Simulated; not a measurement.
Reactions of CH6BNO (`CB(N)O`).

Isolated molecules relaxed with PBE0-D4/def2-TZVP; ΔE leaves out vibrations. CCSD(T)/CBS adds triple-zeta CCSD(T) − MP2 to the extrapolated MP2 energy (def2 sets, frozen cores). Small cases extrapolate CCSD(T) itself. DFT in def2-TZVPP. No spin–orbit coupling; open shells (•) take unrestricted orbitals. Spin–orbit coupling would lower the free atoms: a little for B, C, O. def2 core potentials past Kr. Bonds to Se, Te are less sure, by a few kJ/mol each and by 10 to 20 or more in all where they break to atoms, as the def2 sets lack core-valence functions. Scalar relativity is left out up to krypton. One conformer a species, not always the lowest.

```csv
reaction,CCSD(T)/CBS(def2) (kcal/mol)
`CB(N)O` + CH₃NH₂ → `CNB(N)O` + CH₄,-19.5
`CB(N)O` + `B[SiH]1CO1` → `CB(O)[SiH]1CO1` + `BN`,-8.5
`CB(N)O` → B• + C• + 6 H• + N• + O•,950.4
`CB(N)O` + `NC(F)[SeH]` → `NB(O)[SeH]` + `CC(N)F`,-18.4
`CB(N)O` + `CCC(C)CO` → `CB(O)CO` + `CCC(C)N`,36.8
`CB(N)O` + `F[SiH](F)Cl` → `NB(O)Cl` + `C[SiH](F)F`,?
`CB(N)O` → `N[B]O`• + `[CH3]`•,?
`CB(N)O` + H₂Te → `CB(N)[TeH]` + H₂O,13.6
`CB(N)O` → `CNBO`,?
`CB(N)O` + `O[SiH2]C[Si](O)(O)O` → `CB(N)[SiH2]O` + `OC[Si](O)(O)O`,68.1
```

Problem. Fill in the missing values. (An estimate is asked.)

Solution. Computed: `CB(N)O` + `F[SiH](F)Cl` → `NB(O)Cl` + `C[SiH](F)F`: +1.2 kcal/mol; `CB(N)O` → `N[B]O`• + `[CH3]`•: +109.5 kcal/mol; `CB(N)O` → `CNBO`: +18.7 kcal/mol.

Largest T1 diagnostic: 0.018, for `B[SiH]1CO1`.

Extrapolated directly: `CB(N)O` → B• + C• + 6 H• + N• + O•.

Wall times of runs on species here (3 to 18 atoms): PBE0-D4/def2-TZVPP single point (25 runs), 0.2 to 10 s each on 2 to 4 threads, plus one NVIDIA H100 GPU for 2 of the runs; PBE0-D4/def2-TZVP vibrational analysis (18 runs), 0.8 s to 4.4 min each on 2 to 4 threads. They ran on various AMD EPYC, Arm Neoverse and Intel Xeon processors (where recorded). Some hosts and some GPUs were shared with other jobs. The program was a development build.
